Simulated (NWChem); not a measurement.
# C2H10Al2; SMILES of its parts [CH3][AlH2].[CH3][AlH2]

```xyz
14

Al     0.0000    -1.2861     0.1066
Al     0.0000     1.2861     0.1066
C      1.6795     0.0000    -0.1899
H      2.2047    -0.8523     0.2831
H      2.2047     0.8523     0.2831
H      1.9482     0.0000    -1.2568
H      0.0000    -1.8092     1.6067
H      0.0000    -2.2369    -1.1629
C     -1.6795     0.0000    -0.1899
H     -2.2047     0.8523     0.2831
H     -2.2047    -0.8523     0.2831
H     -1.9482     0.0000    -1.2568
H      0.0000     1.8092     1.6067
H      0.0000     2.2369    -1.1629
```
Atoms are numbered in this order, from 1.

Program: NWChem. Pople sets run with spherical d functions. All runs use the structure optimised with PBE0/def2-SVP. Ions are spin-unrestricted doublets at the neutral geometry; other ion states weren't tried.

```
level           basis functions  −ε(HOMO) (eV)
--------------  ---------------  -------------
PBE/3-21G                    64           6.94
PBE/6-31G*                   84           6.85
PBE/6-31+G*                 100           6.94
PBE/6-311G**                148           6.91
PBE/6-311++G**              174           6.93
```
